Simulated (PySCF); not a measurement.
C2H4F2. Atoms are numbered in the order given.

```xyz
8

F     -1.4521    -0.1686    -0.5464
C     -0.6900     0.3070     0.5047
C      0.6900    -0.3070     0.5047
F      1.4521     0.1686    -0.5464
H     -1.1963     0.0606     1.4671
H     -0.6078     1.4145     0.4219
H      1.1963    -0.0606     1.4671
H      0.6078    -1.4145     0.4219
```
Charge 0, spin multiplicity 1.

The structure is a stationary point at PBE-D3(BJ)/def2-SVP. Other conformers were not sampled.

Level of theory: PBE/def2-TZVPD (PySCF).

Mulliken values depend strongly on the basis, most of all with diffuse functions as here. ESP charges are fitted to the potential on shells at 1.4 to 2.0 van der Waals radii. Atomic charges (e):

| atom | Mulliken | ESP fit | IAO | meta-Löwdin |
|---|---|---|---|---|
| F1 | -0.25 | -0.21 | -0.31 | -0.29 |
| C2 | -0.08 | 0.05 | 0.02 | 0.06 |
| C3 | -0.08 | 0.05 | 0.02 | 0.06 |
| F4 | -0.25 | -0.21 | -0.31 | -0.29 |
| H5 | 0.18 | 0.06 | 0.15 | 0.11 |
| H6 | 0.15 | 0.09 | 0.15 | 0.12 |
| H7 | 0.18 | 0.06 | 0.15 | 0.11 |
| H8 | 0.15 | 0.09 | 0.15 | 0.12 |
